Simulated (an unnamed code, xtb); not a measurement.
Final energies of Zn(Et)2 (drawn as C[CH2][Zn][CH2]C), multiplicity 1 in kcal/mol relative to the start "positions of Zn1 and C2 exchanged", each level at its own relaxed geometry (xtb for GFN2-xTB, else the unnamed code in def2-TZVP; the unnamed code runs restricted). A star marks a level that ends at another structure (bonds, symmetry or shape) than PBE0. An optimiser finds the nearest stationary point, so a lower structure may exist.

The structure taken as zero, at PBE0/def2-TZVP, is no longer Zn(Et)2 but its isomer methyl(n-propyl)zinc, CH3–Zn–CH2CH2CH3:

```xyz
15

Zn     0.9907    -1.1982     0.4768
C      0.4061     0.6347     0.1220
C      1.5750    -3.0196     0.8318
H      0.4821     1.2029     1.0582
H      1.1334     1.0978    -0.5575
H      1.9516    -3.4970    -0.0768
H      0.7522    -3.6305     1.2131
H      2.3765    -3.0383     1.5753
C     -1.0014     0.7886    -0.4552
C     -1.3897     2.2389    -0.7059
H     -1.7370     0.3365     0.2202
H     -1.0858     0.2316    -1.3956
H     -0.6986     2.7108    -1.4103
H     -1.3561     2.8168     0.2222
H     -2.3992     2.3252    -1.1181
```
Charge 0, spin multiplicity 1.

Some of these ends are very flat (a mode under 20 cm⁻¹), so their symmetry is not resolved and earns no star.

```csv
start,ends at PBE0 as,GFN2-xTB,PBE,PBE0
all coordinates scaled by 0.88,same bonds (C2),4.2,4.8,?
positions of Zn1 and C2 exchanged,"lost Zn–C, C–C; formed Zn–C, C–C (bonds: 2 C–C, 10 C–H, 2 C–Zn) (C1)",0.0,0.0,0.0
bond C3-H6 stretched by 1.4 A,same bonds (C2),3.7*,4.8,?
```

**Question.** Estimate the withheld PBE0 energies.

**Answer.** 
- all coordinates scaled by 0.88, PBE0: 5.1
- bond C3-H6 stretched by 1.4 A, PBE0: 5.1

* bond C3-H6 stretched by 1.4 A, GFN2-xTB: same bonds (C2); against PBE0: C–Zn 2.07 against 1.96 Å; sorted bond angles differing by up to 28°.
